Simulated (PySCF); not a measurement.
**Telling isomers of C₅H₇ClN₂Si apart by NMR**

- GFN2-xTB geometry
- NMR shieldings at PBE0/pcSseg-1/GIAO
- run in PySCF 2.14.0 with density-fitted response routines
- one computed conformer, gas phase, relativity neglected, one averaged value for each set of equivalent atoms

Scale: TMS for ¹H, ¹³C (reference shieldings calculated alike). Where no couplings were computed, multiplicities follow the n + 1 count of equivalent neighbours, and m marks all less simple cases (inequivalent or close neighbours, rings, F or P nearby). Shifts are as computed. Against solution values, carbons near 30 ppm lie about +3 ppm off and those near 130 ppm about +5 ppm; carbons on Cl a further +6 ppm. Of 1211 compounds with measured shifts, 218 miss one by over three times the rms of a fit or turn the order of signals round; such compounds aren't used in these exercises. Carbons bonded to Cl come out too deshielded.

(1) Tabulate the signals of `Cc1cnnc([SiH3])c1Cl`, `C=Cc1c(Cl)ncn1[SiH3]`, `C=Cc1nccn1[SiH2]Cl` and their relative energies.

(2) What is the quickest way to tell Cc1cnnc([SiH3])c1Cl from C=Cc1nccn1[SiH2]Cl?

(3) What is the quickest way to tell Cc1cnnc([SiH3])c1Cl from C=Cc1c(Cl)ncn1[SiH3]?

(4) What is the quickest way to tell C=Cc1c(Cl)ncn1[SiH3] from C=Cc1nccn1[SiH2]Cl?

Results:

(1) 
```json
{"SMILES": "Cc1cnnc([SiH3])c1Cl", "carbon types": "3×C 1×CH 1×CH3", "δC": "166.4, 156.8, 155.6, 137.7, 18.8", "δH": "9.31 (s, 1H), 4.80 (s, 3H), 2.41 (s, 3H)", "E rel. (kcal/mol)": "56.6"}
{"SMILES": "C=Cc1c(Cl)ncn1[SiH3]", "carbon types": "2×C 2×CH 1×CH2", "δC": "143.8, 141.4, 133.1, 128.4, 121.9", "δH": "7.01 (s, 1H), 6.88 (m, 1H), 6.78 (m, 1H), 5.70 (m, 1H), 5.03 (s, 3H)", "E rel. (kcal/mol)": "36.1"}
{"SMILES": "C=Cc1nccn1[SiH2]Cl", "carbon types": "1×C 3×CH 1×CH2", "δC": "153.2, 138.1, 129.4, 126.1, 124.6", "δH": "7.43 (m, 1H), 7.19 (m, 1H), 7.03 (m, 1H), 6.29 (m, 1H), 5.91 (s, 2H), 5.71 (m, 1H)", "E rel. (kcal/mol)": "0.0"}
```

Energies are electronic energies at PBE0/pcSseg-1 on these geometries, without zero-point or thermal terms, each for the one conformer computed, which needn't be the lowest.

(2) Both give the same number of carbon signals, but DEPT or the intensities differ. The first has a methyl carbon on an aromatic ring (CH3) at 18.8 ppm, the second a terminal =CH2 carbon at 126.1 ppm. Their most deshielded carbons lie at 166.4 and 153.2 ppm. In the proton spectra the most deshielded non-exchanging signals are 9.31 (s, 1H) and 7.43 (m, 1H).

(3) Both give the same number of carbon signals, but DEPT or the intensities differ. The first has a methyl carbon on an aromatic ring (CH3) at 18.8 ppm, the second a terminal =CH2 carbon at 121.9 ppm. Their most deshielded carbons lie at 166.4 and 143.8 ppm. In the proton spectra the most deshielded non-exchanging signals are 9.31 (s, 1H) and 7.01 (s, 1H).

(4) Both give the same number of carbon signals, but DEPT or the intensities differ. The first has a substituted aromatic carbon next to a ring nitrogen (C) at 133.1 ppm, the second a substituted aromatic carbon next to a ring nitrogen (C) at 153.2 ppm. Their most deshielded carbons lie at 143.8 and 153.2 ppm. In the proton spectra the most deshielded non-exchanging signals are 7.01 (s, 1H) and 7.43 (m, 1H).

Time and hardware: 3 timed runs behind this (PBE0/pcSseg-1 NMR shielding; inputs of 16 atoms) took 65 to 94 s of wall time each, on one thread of Arm Neoverse N1 or Intel Xeon at 2.5 GHz. The hosts were shared with other jobs.
